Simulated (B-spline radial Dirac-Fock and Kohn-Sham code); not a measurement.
## Form factor and incoherent scattering function of Tm³⁷⁺

System: the Tm³⁷⁺ ion, configuration [Ar] 3d10 4s2 4p2.

The computed values come from a B-spline atomic structure program: relativistic Hartree-Fock (Dirac-Fock) wave functions, averaged over the configuration. f₀ is the Fourier transform of the spherical electron density, S the Waller-Hartree incoherent function, and s = sin θ/λ. The electron scattering factor follows from the Mott-Bethe formula f_e = 0.023934 Å⁻¹·(Z − f₀)/s².

```
s (Å⁻¹)      f₀       S  f_e (Å)
      0  32.000   0.000        –
   0.04  31.978   0.023  553.796
   0.05  31.966   0.036  354.545
   0.06  31.952   0.052  246.310
   0.08  31.914   0.093  138.690
    0.1  31.866   0.145   88.877
   0.12  31.807   0.208   61.817
   0.15  31.700   0.322   39.677
   0.19  31.521   0.511   24.848
   0.24  31.243   0.802   15.689
    0.3  30.833   1.222   10.150
   0.37  30.259   1.793    6.773
   0.47  29.283   2.722    4.303
   0.58  28.045   3.831    2.914
   0.73  26.176   5.378    1.923
   0.92  23.698   7.257    1.281
   1.15  20.797   9.330    0.872
   1.43  17.651  11.595    0.601
   1.79  14.298  14.173    0.409
   2.24  11.013  16.914    0.277
    2.8   8.117  19.711    0.186
   3.51   6.043  22.471    0.122
   4.39   4.854  24.916    0.080
```

f₀ starts at the number of electrons, 32, and has fallen to half at s ≈ 1.61 Å⁻¹. The sum of ⟨r²⟩ over the electrons is 1.826 bohr². For an ion f_e diverges as s goes to zero, because of the net charge.
